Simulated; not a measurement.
Cartesian coordinates in Å:
```
B 0.137 1.343 0.967
B 0.275 1.776 -0.526
O 0.250 2.010 -1.802
Si -0.708 -0.429 0.320
C 0.573 -1.769 0.026
H -0.749 1.959 1.506
H 1.112 1.031 1.595
H -0.231 1.387 -2.361
H -1.489 -0.284 -0.963
H -1.706 -0.891 1.326
H 0.109 -2.705 -0.293
H 1.133 -1.959 0.945
H 1.293 -1.468 -0.740
```

Charge 0, multiplicity 1. The bonds changed during the relaxation, so this is another structure than the one it started from.

(1) List the PBE/def2-TZVPP orbital energies in eV. (Best estimate.)

## Answers

(1) Computed: Occupied: -1779.28, -512.57, -268.52, -178.83, -175.24, -137.00, -93.74, -93.73, -93.72, -27.63, -17.22, -15.82, -13.81, -11.45, -11.37, -10.61, -9.96, -9.82, -8.53, -8.27, -7.50, -7.36, -6.20. Lowest empty: -1.67, -1.51, -0.72, 0.31, 0.92, 1.09, 1.46, 1.78.
